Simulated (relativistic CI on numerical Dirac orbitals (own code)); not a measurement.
Computed by Dirac-Coulomb-Breit CI, KLI orbitals optimised for each configuration, model QED, unscaled Slater integrals (own radial code, finite nucleus).

CI space (outside the closed core [Ne]): 3s², 3s3p, 3p², 3s3d, 3d², 3p3d, 3p4s, 3d4s, 3s4s, 3s4p, 3s4d, 3s4f, 3s5s, 3s5p, 3s5d, 4s², 3s5f, 3s5g, 3s6s, 3s6p, 3s6d. Levels of other configurations are missing.

At this charge energies of transitions that change n are usually good to better than 1 %, and those within a shell (Δn = 0) to a few per cent.

Outline of the computed level scheme of At LXXIV. Lowest level of each configuration: 3s² ¹S0 at 0.00 eV; 3s3p ³P°0 at 175.86 eV; 3p² ³P0 at 418.36 eV; 3s3d ³D1 at 1150.58 eV; 3p3d ³F°2 at 1339.21 eV; 3d² ³F2 at 2318.11 eV; 3s4s ³S1 at 4516.18 eV; 3s4p ³P°0 at 4607.54 eV; 3p4s ³P°0 at 4724.39 eV.

Some strong electric-dipole decays among the lowest 43 levels: 3s4s ¹S0 → 3s3p ¹P°1 (1.0e+14 s⁻¹); 3p4s ³P°0 → 3p² ³P1 (1.0e+14 s⁻¹); 3s4s ³S1 → 3s3p ³P°2 (8.6e+13 s⁻¹); 3s4p ³P°1 → 3s² ¹S0 (8.0e+13 s⁻¹); 3s4p ¹P°1 → 3s² ¹S0 (7.8e+13 s⁻¹); 3p4s ³P°1 → 3p² ¹D2 (6.3e+13 s⁻¹); 3s4s ¹S0 → 3s3p ³P°1 (2.7e+13 s⁻¹); 3s4s ³S1 → 3s3p ³P°1 (2.3e+13 s⁻¹).

LS names give the leading component of a level, which can be under half, so a name can repeat, a term be missing and a line seem to break the LS rules.

The run behind this took 1.2 s of wall time on one thread (processor not recorded).
